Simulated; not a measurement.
Values are calculated unless marked as measured or tabulated.
Correlation energies from several functionals, in hartree. Species: Bh [Rn] 5f14 6d5 7s2; Li+ [He]; Sc3+ [Ar]; Rn [Rn]; No [Rn] 5f14 7s2. Level of theory: non-relativistic Kohn-Sham, exchange-only PBE, spin-polarised, spherical densities, point nucleus (a radial shooting solver on a logarithmic mesh with Libxc functionals). Every spin shell is full or empty, so the densities are truly spherical. Functionals are evaluated on that one density, not self-consistently.

functional       Bh        Li+      Sc3+       Rn       No
PW92        -11.538   -0.13402   -1.5501  -8.9884  -10.970
VWN5        -11.583   -0.13467   -1.5574  -9.0239  -11.013
PZ          -11.549   -0.13340   -1.5472  -8.9988  -10.984
Wigner      -5.7068   -0.10132  -0.95246  -4.6446  -5.5262
Chachiyo    -11.420   -0.13077   -1.5244  -8.8918  -10.860
PBE         -6.9742  -0.043994  -0.75287  -5.3197  -6.6113
PBEsol      -7.7577  -0.055835  -0.87339  -5.9489  -7.3589
LYP         -5.9036  -0.047703  -0.80267  -4.6668  -5.6491
PW91        -7.4555  -0.049843  -0.82770  -5.7026  -7.0689
AM05        -10.942   -0.11670   -1.4120  -8.4779  -10.391
OP (B88)    -5.8145  -0.060356  -0.78372  -4.5763  -5.5633
TPSS        -6.9674  -0.045125  -0.75735  -5.3176  -6.6087
revTPSS     -7.0176  -0.047865  -0.77261  -5.3633  -6.6579
SCAN        -7.0470  -0.040187  -0.73721  -5.3434  -6.6865
B95         -8.7225  -0.049834  -0.90520  -6.6030  -8.2674

Cost: 5 timed runs behind this took 0.1 to 0.53 s of wall time each (median 0.41 s), on one thread (processor not recorded).
